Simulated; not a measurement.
cis-Cr(acnac)2 (C10H16CrN2O2). Charge 0, multiplicity 5. Geometry PBE-D4/def2-SVP.

Cartesian coordinates in Å:
```
C -0.9798 2.5513 -1.2495
C -2.1509 3.4659 -1.5290
C 0.3075 2.8949 -1.7076
C 1.4688 2.1079 -1.4987
C 2.7888 2.6042 -2.0503
C -1.7135 -1.9826 1.4708
C -3.0946 -2.3602 1.9569
C -0.6177 -2.8271 1.7368
C 0.7136 -2.5667 1.3226
C 1.7914 -3.5698 1.6764
Cr -0.0944 0.0196 0.0072
N 1.4553 0.9495 -0.8380
N 1.0629 -1.4807 0.6318
O -1.2621 1.4854 -0.5874
O -1.6441 -0.8730 0.8240
H -1.8660 4.3711 -2.0963
H -2.9266 2.9091 -2.0946
H -2.6200 3.7677 -0.5697
H 0.4228 3.8343 -2.2642
H 2.6846 3.5669 -2.5834
H 3.2188 1.8624 -2.7563
H 3.5258 2.7408 -1.2306
H 2.3930 0.5288 -0.7915
H -3.1079 -3.3082 2.5258
H -3.4976 -1.5450 2.5928
H -3.7799 -2.4466 1.0882
H -0.8034 -3.7501 2.3018
H 1.3983 -4.4147 2.2709
H 2.6006 -3.0821 2.2601
H 2.2556 -3.9822 0.7553
H 2.0708 -1.4706 0.4257
```

B3LYP takes the VWN-RPA correlation. Single mean-field runs in def2-TZVP are fitted with def2-universal-jkfit. Another isomer (quintet) lies 0.13 eV lower at PBE0-D4/def2-TZVP; other spin states weren't run for this one.

(1) Estimate the α-spin orbital energies around the gap (eV) with PBE-D4/def2-SVP, PBE-D4/def2-TZVP, r2SCAN-D4/def2-TZVP, B3LYP-D4/def2-TZVP, PBE0-D4/def2-SVP.

## Answers

(1) 
```tsv
orbital	PBE-D4/def2-SVP	PBE-D4/def2-TZVP	r2SCAN-D4/def2-TZVP	B3LYP-D4/def2-TZVP	PBE0-D4/def2-SVP
HOMO−13	-8.34	-8.50	-8.83	-9.72	-9.90
HOMO−12	-8.34	-8.49	-8.82	-9.70	-9.86
HOMO−11	-8.00	-8.16	-8.46	-9.41	-9.61
HOMO−10	-7.72	-7.88	-8.17	-9.02	-9.23
HOMO−9	-7.58	-7.70	-7.95	-8.81	-9.00
HOMO−8	-7.40	-7.54	-7.81	-8.61	-8.79
HOMO−7	-6.10	-6.31	-6.56	-7.53	-7.64
HOMO−6	-5.97	-6.16	-6.44	-7.42	-7.60
HOMO−5	-5.31	-5.47	-5.70	-6.54	-6.83
HOMO−4	-5.07	-5.27	-5.42	-6.05	-6.13
HOMO−3	-4.14	-4.23	-4.62	-5.73	-6.13
HOMO−2	-4.14	-4.22	-4.47	-5.42	-5.83
HOMO−1	-3.79	-3.90	-4.26	-5.28	-5.67
HOMO	-3.36	-3.47	-3.76	-4.73	-4.96
LUMO	-1.52	-1.72	-1.59	-1.02	-0.65
LUMO+1	-1.30	-1.54	-1.45	-0.92	-0.51
LUMO+2	-0.45	-0.57	-0.23	0.13	0.67
LUMO+3	-0.05	-0.35	0.24	0.86	1.31
LUMO+4	1.00	0.57	1.03	1.11	2.03
LUMO+5	1.14	0.72	1.32	1.21	2.06
β HOMO	-4.95	-5.13	-5.29	-5.90	-5.95
β LUMO	-2.13	-2.36	-2.04	-1.55	-1.08
```

Wall times with 31 atoms in the input: PBE0-D4/def2-SVP single point, 3.9 s; PBE-D4/def2-SVP single point, 5.5 s; PBE-D4/def2-TZVP single point, 6 s; B3LYP-D4/def2-TZVP single point, 7.5 s; r2SCAN-D4/def2-TZVP single point, 7.5 s. They ran on one NVIDIA H100 GPU, with 2 threads of AMD EPYC 7R13. Launch command: `dft run in.yaml --threads 2 --pin off --events-out ev --progress --plain --max-ram 32768MiB --backend cuda --devices 0, --max-vram 18GiB`. Each time covers all that its run computed. The hosts and some GPUs were shared with other jobs. The program was a development build.
